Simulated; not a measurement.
Results of a calculation; reference values are marked as such.
Correlation energies from several functionals, in hartree. Species: Ge3+ [Ar] 3d10 4s1; Mc [Rn] 5f14 6d10 7s2 7p3; Cd [Kr] 4d10 5s2. Code: a radial shooting solver on a logarithmic mesh with Libxc functionals. Model: non-relativistic Kohn-Sham, r2SCAN, spin-polarised, spherical densities, point nucleus; meta-GGA in the generalised Kohn-Sham scheme. Every spin shell is full or empty, so the densities are truly spherical. Functionals are evaluated on that one density, not self-consistently.

functional,Ge3+,Mc,Cd
PW92,-2.7121,-12.517,-4.5516
VWN5,-2.7252,-12.565,-4.5714
PZ,-2.7076,-12.534,-4.5497
Chachiyo,-2.6728,-12.395,-4.4904
PBE,-1.4277,-7.6202,-2.5361
P86,-1.6181,-8.5179,-2.8766
PW91,-1.5537,-8.1384,-2.7390
AM05,-2.5040,-11.885,-4.2360
OP (B88),-1.3927,-6.3050,-2.3504
revTPSS,-1.4488,-7.6651,-2.5715
SCAN,-1.4307,-7.6641,-2.5382
r2SCAN,-1.4393,-7.6660,-2.5530
B95,-1.7260,-9.5387,-3.0781
Tao-Mo,-1.3641,-7.4865,-2.4489

Time and hardware: 3 timed runs behind this needed 0.15 to 0.31 s of wall time each, on one thread (processor not recorded).
